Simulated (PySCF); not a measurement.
**Gas-phase XPS of B(NH3)Me3, computed**

Species: B(NH3)Me3, C3H12BN.
Z-matrix (Å and degrees, PBE0-D3(BJ)/def2-SVP geometry), rows numbered from 1:
```
B 
N   1  1.6701
H   2  1.0211  1  110.75
H   2  1.0211  1  110.78  3  -119.94
H   2  1.0210  1  110.80  3   119.98
C   1  1.6213  2  104.60  3   178.02
H   6  1.1029  1  109.77  2   179.81
H   6  1.1063  1  113.51  2    61.32
H   6  1.1064  1  113.56  2   -61.68
C   1  1.6212  2  104.61  3    58.02
H  10  1.1029  1  109.73  2   179.47
H  10  1.1064  1  113.60  2    60.96
H  10  1.1064  1  113.56  2   -62.07
C   1  1.6212  2  104.62  3   -62.01
H  14  1.1062  1  113.57  2    61.60
H  14  1.1062  1  113.53  2   -61.34
H  14  1.1029  1  109.80  2  -179.95
```

Method used: delta-SCF UKS SCAN, pcX-2 on the ionised atom, pcseg-1 elsewhere, spin-free X2C in PySCF 2.14.0. Binding energies are ΔSCF values: E(core-ionised, relaxed orbitals) − E(ground state) at a fixed geometry, referred to the vacuum level.

**Question.** List the computed XPS lines with their assignment.

**Answer.** 
| atom(s) | environment | level | binding energy (eV) | count |
| --- | --- | --- | --- | --- |
| N2 | nitrogen bonded to B and 3 H | N 1s | 407.66 | 1 |
| C6/C10/C14 | carbon bonded to B and 3 H | C 1s | 288.98 | 3 |
| B1 | boron bonded to 3 C and N | B 1s | 193.86 | 1 |

**Question.** What is the longest wavelength that can ionise C 1s of C6/C10/C14 vertically?

**Answer.** λ = hc/E = 12398.42 eV Å / 288.98 eV = 42.904 Å.

**Question.** Give the binding energy of C 1s of C6/C10/C14 in hartree and in kJ/mol.

**Answer.** 288.98 eV = 10.6198 Eh = 27882 kJ/mol.

The first atom of each set that the bonding makes equivalent was ionised and stands for the set. Isolated species at its PBE0-D3(BJ)/def2-SVP geometry, gas phase.

The PySCF run behind this (17 atoms in its input) took 83 s of wall time on one thread of Intel Xeon at 2.5 GHz, with a peak memory of 0.58 GiB. The host was shared with other jobs.
